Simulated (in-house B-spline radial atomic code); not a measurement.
RPA and G0W0 for Am III (Am2+), [Rn] 5f7, highest spin, as one setting changes: the share of exact exchange in the PBE hybrid start. A dash marks a level of low quasi-particle weight. Computed with a B-spline radial code for spherical atoms: all electrons, scalar-relativistic (spin-free one-electron X2C), finite nucleus, each spin shell either full or empty, empty states to l = 9 with an (l + 1/2)⁻⁴ tail; G0W0 by contour deformation at full frequency.

Without the two-electron picture change, the correlation of inner shells comes somewhat too large for so heavy an element.

```
share of exact exchange in the PBE hybrid start  mean-field level (eV)  G0W0 level (eV)  RPA correlation (Eh)
                                              0                -17.221    5f up -23.210               -8.7363
                                            0.1                -17.960    5f up -23.336               -8.6731
                                            0.2                -18.710    5f up -23.411               -8.6124
                                            0.3                -19.470    5f up -23.457               -8.5538
                                            0.4                -20.240    5f up -23.483               -8.4971
                                            0.5                      ?                ?                     ?
                                            0.6                -21.810    5f up -23.491               -8.3885
                                            0.7                -22.609    5f up -23.479               -8.3363
                                            0.8                -23.419    5f up -23.459               -8.2854
                                            0.9                      ?                ?                     ?
                                              1                -25.065    5f up -23.400               -8.1872
```

What belongs in the row for 0.9?

mean-field level (eV): -24.237; G0W0 level (eV): 5f up -23.432; RPA correlation (Eh): -8.2357.

What belongs in the row for 0.5?

mean-field level (eV): -21.020; G0W0 level (eV): 5f up -23.493; RPA correlation (Eh): -8.4421.

At what share of exact exchange does G0W0 leave the highest level unchanged?

Near 0.80, where the shift changes sign (-0.040 eV at 0.8, +0.805 eV at 0.9).

Run times: 7 timed runs behind this needed 18 to 19 s of wall time each (median 19 s), on one thread (processor not recorded).
